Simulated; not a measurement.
Reactions of `O[SiH2]CS`.

Computed with an electronic-structure code on PBE0-D4/def2-TZVP structures; ΔE is electronic, products minus reactants. CCSD(T)/CBS is the MP2 limit (def2-TZVPP, def2-QZVPP) plus CCSD(T) − MP2 in def2-TZVPP, frozen cores. This one scheme is used for every species. DFT in def2-TZVPP. B3LYP here is the variant with VWN-RPA as its local correlation; programs differ in this. Scalar relativity is left out up to krypton. Each species was taken in one conformer, which may not be the lowest.

| reaction | ωB97M-V (eV) | B3LYP-D4 (eV) | HF/CBS(def2) (eV) | r2SCAN-D4 (eV) | CCSD(T)/CBS(def2) (eV) |
| --- | --- | --- | --- | --- | --- |
| `O[SiH2]CS` + `N[SiH3]` → `[SiH3]NCS` + `O[SiH3]` | 0.83 | 0.75 | 0.71 | 0.83 | 0.83 |
| `O[SiH2]CS` + `N[SiH2][AlH2]` → `O[SiH2]N[SiH2][AlH2]` + CH₃SH | -0.72 | -0.75 | -0.88 | -0.71 | -0.74 |
| `O[SiH2]CS` + `CO[BH][ZnH]` → `O[SiH2][BH][ZnH]` + `COCS` | 2.34 | 2.28 | 2.22 | 2.26 | 2.31 |
| `O[SiH2]CS` + `BB(C)F` → `B[SiH2]CS` + `CB(O)F` | -0.52 | -0.52 | -0.51 | -0.54 | -0.52 |

Largest T1 diagnostic: 0.016, for `CO[BH][ZnH]`.

Wall times of runs on species here: PBE0-D4/def2-TZVP vibrational analysis (9 runs), 7.5 s to 3.8 min each. They ran on 2 to 4 threads of various AMD EPYC, Arm Neoverse and Intel Xeon processors (where recorded). Some shared hosts; development build.
